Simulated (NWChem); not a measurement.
Species: C$_{2}$H$_{10}$BN; SMILES of its parts B.CNC

```xyz
14

B      0.1071     1.5773     0.0000
H     -0.3755     2.0582    -1.0280
H      1.3417     1.5740     0.0000
H     -0.3755     2.0582     1.0280
C      0.1042    -0.7018    -1.2262
N     -0.3374    -0.0008     0.0000
C      0.1042    -0.7018     1.2262
H     -0.2366    -1.7578    -1.2359
H      1.2090    -0.6646    -1.2648
H     -0.2902    -0.1614    -2.1050
H     -1.3682     0.0167     0.0000
H     -0.2366    -1.7578     1.2359
H      1.2090    -0.6646     1.2648
H     -0.2902    -0.1614     2.1050
```
Atoms are numbered in this order, from 1.

Program: NWChem. Pople sets run with spherical d functions. All runs use the structure optimised with PBE-D3(BJ)/def2-SVP. Not confirmed as a minimum by frequencies. Vzz is the largest principal value of the second derivative of the potential at the nucleus (NWChem prints the opposite sign); η is the asymmetry. Non-relativistic.

| level | Vzz B1 (a.u.) | η B1 | Vzz N6 (a.u.) | η N6 | relative time |
|---|---|---|---|---|---|
| PBE/def2-TZVP | 0.230 | 0.01 | -0.551 | 0.22 | 2 |
| PBE/cc-pVTZ | 0.234 | 0.01 | -0.547 | 0.26 | 7 |
| CAM-B3LYP/def2-SVP | 0.218 | 0.02 | -0.585 | 0.11 | 2 |
| CAM-B3LYP/6-31G* | 0.232 | 0.02 | -0.578 | 0.15 | 1 |

Times are rough ratios from one shared machine.
